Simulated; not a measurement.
Values are calculated unless marked as measured or tabulated.
Ionisation of neutral radium, [Rn] 7s2, to Ra+, [Rn] 7s1, under several functionals. Scalar-relativistic Kohn-Sham, spin-unpolarised, spherical densities, finite nucleus; a radial shooting solver on a logarithmic mesh with Libxc functionals.

functional,E(Ra) (hartree),Exc (hartree),IE (eV),-e(HOMO) (eV),<r> HOMO (bohr),IE error (eV)
XLYP,-24965.3634,-438.4971,5.379,3.148,4.745,+0.100
BP86,-24965.5432,-438.6963,5.612,3.416,4.705,+0.333
SOGGA,-24955.9656,-429.1613,5.363,3.225,4.732,+0.084
"LDA (Slater exchange, Perdew-Zunger correlation)",-24950.2258,-423.4777,5.642,3.423,4.679,+0.364
BLYP,-24964.1274,-437.2667,5.362,3.134,4.735,+0.084
AM05,-24950.7755,-424.0367,5.403,3.235,4.729,+0.124
exchange-only PBE,-24957.5520,-430.6573,4.892,2.707,4.897,-0.386
B86b exchange with PBE correlation,-24964.5609,-437.7214,5.465,3.298,4.731,+0.187
revPBE,-24963.4152,-436.5885,5.364,3.232,4.764,+0.086

NIST Atomic Spectra Database: 5.278 eV (measured). Closest: BLYP. The Delta-SCF values span 0.75 eV, the total energies 15.32 hartree. The highest occupied level is 7s. Spin polarisation and multiplet splitting are left out, so open shells lie too high by an amount that depends on their filling.

Beside tabulated values, note that spin-unpolarised runs miss the spin-polarisation part of the exchange energy of open shells, and scalar-relativistic runs lack spin-orbit coupling.

Run times: 18 timed runs behind this took 0.15 to 0.17 s of wall time each (median 0.16 s), on one thread (processor not recorded).
